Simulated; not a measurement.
Neutral francium inside a hard spherical wall (all orbitals vanish at R), configuration held at [Rn] 7s1 and not refilled when levels cross. All-electron calculation, scalar-relativistic Kohn-Sham, LDA (Slater exchange, Perdew-Wang correlation), spin-unpolarised, spherical densities, point nucleus. Program: a radial shooting solver on a logarithmic mesh with Libxc functionals. Eigenvalues in eV, with the zero of energy where the potential of the charges vanishes at infinity; a dash marks a level that is unbound or too diffuse for the functional's potential to be trusted. A positive occupied level is held by the wall or, in an anion where self-interaction has pushed it up, behind a barrier. The pressure on the wall is -dE/dV.

R (bohr)  E (hartree)  kinetic (hartree)    e(5d)    e(6s)    e(6p)   e(7s)  e(7p, empty)  e(6d, empty)  pressure (GPa)
free      -24246.0952          27931.047  -57.702  -28.699  -12.339  -2.334        -0.651        -0.312               0
20        -24246.0952          27931.047  -57.702  -28.698  -12.339  -2.333        -0.641        -0.304        < 0.0001
6         -24245.9637          27931.655  -55.504  -26.651  -10.433   2.055         7.775         3.368            7.54
5         -24245.7497          27932.630  -53.448  -24.918   -8.755   7.259        15.801         6.578            34.3
4         -24244.9723          27936.033  -48.156  -20.601   -4.040  21.710        35.600        14.779             214
3.5       -24243.8646          27940.560  -42.848  -16.058    1.486  38.198        56.515        23.837             615
3         -24241.3099          27950.375  -34.129   -7.547   12.467  69.538        94.429        41.018            2010
2         -24214.7556          28043.738   14.072   62.540   102.70  284.45        337.77        163.10           40800

Run times: 8 timed runs behind this needed 0.12 to 0.15 s of wall time each (median 0.13 s), on one thread (processor not recorded).
